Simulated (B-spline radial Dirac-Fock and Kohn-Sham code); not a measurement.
**M5 emission of No⁺**

System: nobelium as No⁺, configuration 1s2 2s2 2p6 3s2 3p6 3d10 4s2 4p6 4d10 4f14 5s2 5p6 5d10 5f14 6s2 6p6 7p1 (an excited configuration).

Level of theory: independent-particle radiative and Coulomb Auger rates from relativistic LDA hole-state orbitals, with Dirac-Fock energies; a radial finite-basis atomic code.

```csv
line,multipole,energy (eV),width (meV),share (%)
Mζ1,E1,3271.4,8.14,2.45
Mα2,E1,4099.3,14.1,4.23
Mα1,E1,4119.5,276,82.9
M5-O3,E1,4447.9,2.03,0.610
M5-P3,E1,4722.6,0.290,0.0870
M5-O6,E1,4738.6,1.59,0.478
M5-O7,E1,4740.9,30.7,9.22
```

The listed lines hold 100.0 % of the radiative rate. The radiative width is 0.333 eV in the length form and 0.334 eV in the velocity form; the two differ because the transition energies are not eigenvalue differences of the potential that gave the orbitals.

Values without a named source are computed, but for edge energies of neutral atoms, which are taken from tables.
